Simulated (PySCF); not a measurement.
Mapped SMILES: `[CH3:1][S:2][SiH2:3][SiH2:4][NH2:5]`. Each H is labelled by its parent atom.

Geometry: GFN2-xTB; GIAO shifts from PySCF, gas phase, non-relativistic, averaged over equivalent atoms.

At BP86/pcSseg-1 (151 basis functions, 21 s wall time on 1 thread of an Intel Xeon Platinum 8259CL, shared host):
| atoms | δ (ppm) |
| --- | --- |
| C1 | 20.6 |
| Si3 | -53.5 |
| Si4 | -55.2 |
| N5 | 0.7 |
| H(Si4) | 5.34 |
| H(Si3) | 4.77 |
| H(C1) | 2.11 |
| H(N5) | -0.31 |

Scale: ¹³C (182.31 ppm), ²⁹Si (329.82 ppm), ¹H (31.71 ppm) against TMS; ¹⁵N (265.36 ppm) against NH3 (reference shieldings calculated alike).

Problem. What do these become at PBE0/pcSseg-1?

Solution. 
```tsv
atoms	δ at PBE0/pcSseg-1	change
C1	19.1	-1.5
Si3	-51.3	+2.2
Si4	-51.9	+3.3
N5	-1.6	-2.3
H(Si4)	5.11	-0.23
H(Si3)	4.60	-0.17
H(C1)	2.06	-0.05
H(N5)	-0.21	+0.10
```

δ = σ(ref) − σ, references computed at the same level: ¹³C (186.93 ppm) and ²⁹Si (349.16 ppm) and ¹H (31.72 ppm) vs TMS; ¹⁵N (267.73 ppm) vs NH3.

The largest change is at Si4 (silicon bonded to N, Si, 2 H). Cost: 151 basis functions, 32 s wall time on 1 thread of an Intel Xeon Platinum 8259CL, shared host.

Experimental scales use liquid or dissolved standards, which lie at an offset from isolated NH3 (liquid NH3: subtract about 20 ppm).
